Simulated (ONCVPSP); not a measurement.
astatine (At), ONCV: configuration errors across variants

```
Element                 : astatine
Generator               : ONCVPSP 4.0.1
Type                    : optimised norm-conserving Vanderbilt (ONCV)
Functional              : PBEsol
Relativity              : scalar-relativistic
Frozen core             : [Xe] 4f14 5d10
Valence charge          : 7
Reference configuration : 6s2 6p5
Partial waves           : 6s: rc 1.75 bohr, ncon 4, nbas 9, qcut 3.2 1/bohr, 1 projector; 6p: rc 1.80 bohr, ncon 4, nbas 8, qcut 5.4 1/bohr, 2 projectors, debl 1.4 Ha
Local potential         : polynomial inside 1.65 bohr (lpopt 5, dvloc0 0 Ha)
Core correction         : Teter function, fcfact 3, rcfact 1.4
```

All-electron excitation energies from the reference (eV): (1) 6s2 6p4 10.520; (2) 6s2 6p3 29.276; (3) 6s2 6p2 56.973; (4) 6s2 6p4.5 4.282.

A true bound ghost makes a file unfit for plane-wave use even where its test errors are small: the radial tests pick states by their node count and pass the ghost by.

Errors AE − PS in meV (a dash: test not solved or not reliable):

| change | (1) | (2) | (3) | (4) | bound ghosts | GHOST(+) flags above zero |
| --- | --- | --- | --- | --- | --- | --- |
| base | -13 | -66 | -204 | -3.4 | s, p | none |
| core correction Teter function, fcfact 3, rcfact 0.98 | -10 | -43 | -108 | -3.0 | s, p | none |
| core correction Teter function, fcfact 3, rcfact 1.1 | -9.7 | -41 | -106 | -3.0 | s, p | none |
| core correction Teter function, fcfact 3, rcfact 1.2 | -9.6 | -42 | -115 | -2.9 | s, p | none |
| core correction Teter function, fcfact 3, rcfact 1.3 | -10 | -49 | -144 | -3.0 | s, p | none |
| core correction Teter function, fcfact 3, rcfact 1.42 | -13 | -71 | -220 | -3.5 | s, p | none |
| core correction Teter function, fcfact 3, rcfact 1.58 | -25 | -136 | -408 | -5.9 | s, p | none |
| core correction Teter function, fcfact 3, rcfact 1.8 | -60 | -291 | -773 | -14 | s, p | none |
| core correction Teter function, fcfact 3, rcfact 1.94 | -88 | -400 | -1010 | -21 | s, p | none |
| core correction Teter function, fcfact 3, rcfact 2.06 | -111 | -484 | -1189 | -27 | s, p | none |

(1) Give the same row for: core correction Teter function, fcfact 3, rcfact 1.68.

Answers

(1) -38, -199, -566, -8.8; bound ghosts: s, p; GHOST(+) flags above zero: none.

Run times: 11 timed runs behind this took 3 to 3.2 s of wall time each (median 3.1 s), on one thread (processor not recorded).
